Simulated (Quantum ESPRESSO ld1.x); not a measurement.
Species: Er2+. Configuration: [Xe] 4f12. Calculated with ld1.x of Quantum ESPRESSO 7.5: Dirac Kohn-Sham, Wu-Cohen GGA, spin-unpolarised, spherical densities, point nucleus; open shells fill j = l - 1/2 first.

Normalised radial functions P(r) = r R(r) (large component), r in bohr:

```
   r/bohr * 5s1/2 (the largest magnitude, 1.05, reaches the edge; | marks zero)
 0.001119                             |*
 0.001292                             | *
  0.00148                             | *
  0.00171                             | *
 0.001959                             | *
 0.002262                             | *
 0.002592                             |  *
 0.002993                             |  *
 0.003429                             |  *
  0.00396                             |  *
 0.004537                             |   *
  0.00524                             |   *
 0.006003                             |   *
 0.006933                             |   *
 0.007943                             |   *
 0.009173                             |   *
  0.01051                             |   *
  0.01214                             |   *
  0.01391                             |   *
  0.01593                             |  *
   0.0184                             | *
  0.02108                             |*
  0.02434                             *
  0.02789                            *|
  0.03221                          *  |
   0.0369                         *   |
  0.04262                        *    |
  0.04883                       *     |
  0.05639                      *      |
   0.0646                       *     |
  0.07461                        *    |
  0.08548                          *  |
  0.09872                             *
   0.1131                             |   *
   0.1306                             |      *
   0.1496                             |        *
   0.1728                             |         *
    0.198                             |       *
   0.2287                             |   *
    0.262                            *|
   0.3001                      *      |
   0.3466                 *           |
   0.3971               *             |
   0.4586                *            |
   0.5254                     *       |
   0.6068                             *
   0.6952                             |        *
   0.8029                             |                 *
   0.9199                             |                       *
    1.062                             |                          *
    1.217                             |                          *
    1.406                             |                      *
     1.61                             |                  *
     1.86                             |            *
    2.131                             |        *
    2.461                             |    *
    2.819                             |  *
    3.256                             |*
     3.73                             |*
    4.308                             *
    4.936                             *
```

5s1/2: eigenvalue -66.239 eV, 4 radial nodes at r = 0.0246, 0.0977, 0.255, 0.603 bohr, <r> = 1.25 bohr, 90 % of the charge inside 1.81 bohr.

Timing: the run behind this took 0.9 s on one thread (processor not recorded).
